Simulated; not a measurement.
Relaxation of a periodic cell of 17 atoms, Rb$_{16}$Li (host Rb, host structure bcc, interstitial Li), to a largest force component of 0.03 eV/Å in at most 60 steps.

Theory: DFT LDA, scalar-relativistic, plane waves, PAW. Settings: cutoff 420 eV, k mesh 2x2x2, fermi-dirac smearing 0.05 eV, no spin polarisation.

```xyz
17
Lattice="11.1800 0.0000 0.0000 0.0000 11.1800 0.0000 0.0000 0.0000 11.1800" Properties=species:S:1:pos:R:3:forces:R:3
Rb 0.000 0.000 0.000 0.01 0.01 0.00
Rb 5.590 0.000 0.000 -0.01 0.01 0.00
Rb 0.000 5.590 0.000 0.01 -0.01 0.00
Rb 0.000 0.000 5.590 0.06 0.04 0.00
Rb 2.795 2.795 2.795 -0.19 0.00 -0.38
Rb 5.590 5.590 0.000 -0.01 -0.01 0.00
Rb 5.590 0.000 5.590 0.19 -0.39 0.00
Rb 8.385 2.795 2.795 -0.06 0.00 0.04
Rb 0.000 5.590 5.590 0.06 -0.04 0.00
Rb 2.795 8.385 2.795 0.01 0.00 0.01
Rb 2.795 2.795 8.385 -0.19 0.00 0.38
Rb 5.590 5.590 5.590 0.20 0.41 0.00
Rb 8.385 8.385 2.795 -0.01 0.00 0.01
Rb 8.385 2.795 8.385 -0.06 0.00 -0.04
Rb 2.795 8.385 8.385 0.01 0.00 -0.01
Rb 8.385 8.385 8.385 -0.01 0.00 -0.01
Li 4.217 2.810 5.585 -0.01 -0.02 0.01
```

Question: Where does it end, and by what steps?

Answer: The run converged. The force dipped under the threshold on the way, but the program's further checks kept it going. Limits of this set-up: coarse k mesh, a small cell, in which the defect meets its images, a typed lattice constant that wasn't relaxed here. After 6 steps the energy has fallen by 0.528 eV; Rb4 moved furthest, 0.69 Å.

```
step  energy less start (eV)  largest force component (eV/Å)  accepted
   0                  0.0000                           0.414       yes
   1                 -0.1760                           0.283       yes
   2                 -0.3502                           0.108       yes
   3                 -0.4333                           0.046       yes
   4                 -0.4965                           0.023       yes
   5                 -0.5278                           0.008       yes
   6                 -0.5283                           0.005       yes
```

```xyz
17
Lattice="11.1800 0.0000 0.0000 0.0000 11.1800 0.0000 0.0000 0.0000 11.1800" Properties=species:S:1:pos:R:3
Rb -0.443 0.303 -0.001
Rb 5.862 -0.309 0.000
Rb -0.444 5.288 -0.001
Rb 0.539 0.429 5.590
Rb 2.952 2.796 2.218
Rb 5.863 5.900 0.000
Rb 5.433 -0.577 5.590
Rb 7.850 2.795 3.225
Rb 0.538 5.163 5.590
Rb 2.524 8.384 2.484
Rb 2.954 2.796 8.961
Rb 5.437 6.171 5.590
Rb 8.830 8.388 3.097
Rb 7.850 2.795 7.955
Rb 2.524 8.384 8.696
Rb 8.829 8.388 8.082
Li 4.198 2.798 5.589
```

Whether the end is a true minimum wasn't checked by a vibrational analysis.

Time of the run: 69 s on 4 threads of Arm Neoverse V1 (shared host), peak memory 2.8 GiB.
